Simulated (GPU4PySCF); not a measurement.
Mo(Cp)2(Cl)2 (C10H10Cl2Mo), SMILES [Cl][Mo+2][Cl].c1cc[cH-]c1.c1cc[cH-]c1 (of its parts, which are bonded in the computed structure), neutral, multiplicity 1. Atoms are numbered in the order given.

```xyz
23

Mo     0.0004     0.1020     0.0000
C      0.0088     1.8924     1.3531
C     -1.1687     1.1279     1.6758
C     -0.7105    -0.0893     2.2656
C      0.7003    -0.0989     2.2661
C      1.1759     1.1129     1.6775
H      0.0156     2.9213     1.0178
H     -2.2027     1.4395     1.5733
H     -1.3413    -0.9181     2.5651
H      1.3195    -0.9361     2.5665
H      2.2140     1.4113     1.5780
C      0.7003    -0.0989    -2.2661
C     -0.7105    -0.0893    -2.2656
C     -1.1687     1.1279    -1.6758
C      0.0088     1.8924    -1.3531
C      1.1759     1.1129    -1.6775
H      1.3195    -0.9361    -2.5665
H     -1.3413    -0.9181    -2.5651
H     -2.2027     1.4395    -1.5733
H      0.0156     2.9213    -1.0178
H      2.2140     1.4113    -1.5780
Cl    -1.6216    -1.7455     0.0000
Cl     1.6158    -1.7521     0.0000
```
Charge 0, spin multiplicity 1.

Geometry optimised at PBE-D3(BJ)/def2-TZVP. The spin state was assumed, not searched. The isomer is the one that the SMILES or the coordinates give; other isomers of the formula were not compared. The def2 effective core potentials stand for the cores of Mo; spin–orbit coupling is left out.

Calculation: GPU4PySCF with PBE-D3(BJ)/def2-TZVP.

Frequencies are harmonic and unscaled.

Computed vibrational spectrum:
```csv
mode,ν (cm⁻¹),IR (km/mol),moving atoms (share of kinetic energy)
1,35,0.0,"C 75 %, H 23 %"
2,49,5.0,"C 60 %, Cl 23 %, H 17 %"
3,141,1.0,"Cl 87 %, C 12 %"
4,163,0.0,"Cl 73 %, C 25 %"
5,169,2.1,"C 52 %, Mo 26 %, H 12 %, Cl 10 %"
6,197,0.3,"Cl 49 %, C 40 %"
7,206,10.3,"C 56 %, Cl 22 %, Mo 17 %"
8,264,21.0,"Cl 82 %, C 11 %"
9,286,13.0,"Cl 42 %, C 32 %, Mo 20 %"
10,320,5.6,"C 72 %, Cl 21 %"
11,326,0.2,"C 78 %, H 14 %"
12,348,0.0,"C 84 %, H 15 %"
13,367,1.8,"C 54 %, Mo 35 %"
14,390,1.5,"Mo 53 %, C 39 %"
15,416,0.0,"C 57 %, Mo 30 %, H 8 %"
16,574,0.0,"C 80 %, H 20 %"
17,581,6.8,"C 86 %, H 14 %"
18,588,0.0,"C 82 %, H 17 %"
19,593,1.0,"C 90 %, H 9 %"
20,760,34.8,"H 82 %, C 18 %"
21,765,0.1,"H 78 %, C 22 %"
22,787,1.8,"H 84 %, C 15 %"
23,787,13.3,"H 85 %, C 15 %"
24,814,2.3,"C 79 %, H 21 %"
25,815,0.4,"C 82 %, H 18 %"
26,815,41.1,"C 74 %, H 26 %"
27,823,1.5,"C 85 %, H 15 %"
28,846,43.6,"H 76 %, C 24 %"
29,854,0.8,"H 81 %, C 19 %"
30,883,13.4,"H 86 %, C 14 %"
31,910,0.0,"H 80 %, C 20 %"
32,914,6.0,"H 80 %, C 20 %"
33,937,3.3,"H 86 %, C 14 %"
34,984,0.9,"H 67 %, C 33 %"
35,988,0.0,"H 68 %, C 32 %"
36,991,14.3,"H 71 %, C 29 %"
37,1001,16.0,"H 66 %, C 34 %"
38,1034,0.0,"H 82 %, C 18 %"
39,1049,2.4,"H 83 %, C 17 %"
40,1068,3.5,"H 84 %, C 16 %"
41,1069,0.0,"H 85 %, C 15 %"
42,1110,6.5,"C 87 %, H 13 %"
43,1113,3.4,"C 87 %, H 13 %"
44,1239,0.0,"H 76 %, C 24 %"
45,1242,0.0,"H 76 %, C 24 %"
46,1338,0.0,"C 88 %, H 12 %"
47,1347,0.6,"C 89 %, H 11 %"
48,1358,0.0,"C 83 %, H 17 %"
49,1363,7.2,"C 82 %, H 18 %"
50,1413,6.5,"C 64 %, H 35 %"
51,1416,0.0,"C 66 %, H 34 %"
52,1426,4.1,"C 75 %, H 25 %"
53,1427,16.1,"C 75 %, H 25 %"
54,3185,0.0,"H 92 %, C 8 %"
55,3188,0.4,"H 92 %, C 8 %"
56,3189,0.0,"H 92 %, C 8 %"
57,3190,0.1,"H 92 %, C 8 %"
58,3203,0.0,"H 91 %, C 9 %"
59,3203,2.6,"H 91 %, C 9 %"
60,3203,0.0,"H 91 %, C 9 %"
61,3214,1.5,"H 91 %, C 9 %"
62,3215,1.0,"H 91 %, C 9 %"
63,3221,2.3,"H 91 %, C 9 %"
```
